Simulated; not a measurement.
The gradient vanishes at this geometry of GeCl(OH)3 (point group Cs).

```xyz
8

Ge    -0.1739     0.0000     0.0400
Cl    -0.1474    -0.0017     2.1889
O      1.5105     0.0015    -0.4668
H      2.1104     0.0005     0.2840
O     -1.0503     1.3679    -0.5904
H     -0.5991     2.2013    -0.4334
O     -1.0494    -1.3678    -0.5919
H     -0.6008    -2.2018    -0.4307
```
Charge 0, spin multiplicity 1.

### Question
Minimum or saddle, according to PBE0/def2-TZVP, restricted?

### Answer
First-order saddle, 103i cm⁻¹. Harmonic wavenumbers (cm⁻¹): 103i, 174, 175, 200, 216, 255, 264, 280, 422, 721, 767, 774, 917, 924, 959, 3888, 3896, 3896. The lowest imaginary mode moves mainly H8, H6. Stepping along it and relaxing lowers the energy by 0.025 eV: the bonds are kept, in a shape that is tetrahedral (that point against this one: another conformation, H–O–Ge–O torsions 60/66/72/169/175/179° against 50/122/171/172°), and the point group is then C1 (minimum).
